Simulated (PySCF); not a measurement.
Consider `O=C1OC[C@H](F)O1` (C3H3FO3). Non-hydrogen atoms are numbered in `[O:1]=[C:2]1[O:3][CH2:4][C@H:5]([F:6])[O:7]1`.

Energies: PBE0-D3(BJ)/def2-TZVP (PySCF, density fitting, integration grid level 2) on PBE0-D3(BJ)/def2-SVP structures. Thermal corrections: GFN2-xTB frequencies, unscaled, ideal gas at 298.15 K and 1 bar, quasi-RRHO entropy. These were taken at the GFN2-xTB minima.

Task: Rank these of its sites by proton affinity, highest first.
A. O1 (carboxyl C=O oxygen)
B. O3 (ester-type oxygen)

Result: A (796 kJ/mol), B (669 kJ/mol).

Task: For O1 (carboxyl C=O oxygen), what are ΔE (electronic) and ΔG(298 K) of removing the proton again?

Result: ΔE = 818 and ΔG = 764 kJ/mol, beside ΔH = 796 kJ/mol. The protonated species is `[OH+]=C1OCC(F)O1`.

Task: Of those listed, which site of protonation is favoured in DMF (IEF-PCM), and by how much?

Result: O1 (carboxyl C=O oxygen), by 100 kJ/mol over O3 (ester-type oxygen); the gas phase favours the same one.

Note: thermal terms of `O=C1OC(F)C[OH+]1` come from a GFN2-xTB structure of other bonding; O7 is not listed: the run failed or kept an imaginary mode, or the ion rearranged or equalled another; a site not listed may be the best one.

The PySCF run behind this (10 atoms in its input) took 8.6 min on one thread of Arm Neoverse N1, with a peak memory of 0.73 GiB. The host was shared, so the time is rough.
